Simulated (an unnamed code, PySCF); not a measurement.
**Related reaction energies, level by level**

Each structure stands at its B3LYP-D3(BJ)/def2-TZVP stationary point, reached from a drawn start (curvature not checked).

(1), H2O (SMILES O) (charge 0, multiplicity 1):
```xyz
3

O      0.000     0.000     0.390
H      0.000     0.765    -0.195
H      0.000    -0.765    -0.195
```

(2), H4O2 (SMILES O.O) (charge 0, multiplicity 1):
```xyz
6

O     -1.08516    -0.21276     0.57077
H     -1.46440     0.63927     0.81294
H     -1.68745    -0.59116    -0.07937
O      1.44406     0.27920    -0.75260
H      0.63842     0.06739    -0.25425
H      2.15464    -0.18194    -0.29739
```

(3), H6O3 (SMILES O.O.O) (charge 0, multiplicity 1):
```xyz
9

O     -0.9862    -0.2238     1.2496
H     -1.1701    -0.0108     0.3124
H     -1.4750    -1.0286     1.4452
O      1.5859     0.0948     0.2323
H      0.8661    -0.1097     0.8616
H      2.2038    -0.6410     0.2737
O     -0.6119     0.3616    -1.4390
H     -0.7266     1.2417    -1.8105
H      0.3139     0.3160    -1.1255
```

```tsv
step	quantity	PBE/def2-TZVPPD (eV)	r2SCAN/def2-TZVPPD (eV)	B3LYP-D3(BJ)/def2-TZVPPD (eV)	PBE0/def2-TZVPPD (eV)	wB97M-V/def2-TZVPPD (eV)	CCSD(T)/aug-cc-pVTZ (eV)
2 (1) → (2)	reaction energy	-0.220	-0.224	-0.225	-0.215	-0.216	-0.226
3 (1) → (3)	reaction energy	-0.696	-0.730	-0.707	-0.674	-0.689	-0.702
(1) + (2) → (3)	reaction energy	-0.476	-0.506	-0.482	-0.459	-0.472	-0.476
```

Right side less left side. No zero-point or thermal terms. One arrangement of each flexible species, with no search for the lowest. No counterpoise correction.

Cores are frozen in the correlated methods.

Codes used: unnamed code; PySCF for the D3/D4 terms. No computed number here is a measurement.

At CCSD(T)/aug-cc-pVTZ the steps run from -0.702 (3 (1) → (3)) to -0.226 eV (2 (1) → (2)); 3 of 3 are downhill as written. PBE/def2-TZVPPD, r2SCAN/def2-TZVPPD, B3LYP-D3(BJ)/def2-TZVPPD, PBE0/def2-TZVPPD, wB97M-V/def2-TZVPPD give the same order. Counted from CCSD(T)/aug-cc-pVTZ, which is the highest level that all steps share and no exact value, the absolute differences over these 3 steps have mean and median 0.004 and 0.006 (PBE/def2-TZVPPD), 0.020 and 0.028 (r2SCAN/def2-TZVPPD), 0.004 and 0.005 (B3LYP-D3(BJ)/def2-TZVPPD), 0.019 and 0.017 (PBE0/def2-TZVPPD), 0.009 and 0.010 (wB97M-V/def2-TZVPPD) eV; B3LYP-D3(BJ)/def2-TZVPPD and PBE/def2-TZVPPD lie nearest by the mean, with no difference between them at this rounding. The basis-set superposition error left in all levels, CCSD(T) included, can be as large as such small differences, so they don't settle which functional is best.

The steps were written down ahead of the runs, not picked by their results: 3 of 3 stand here.
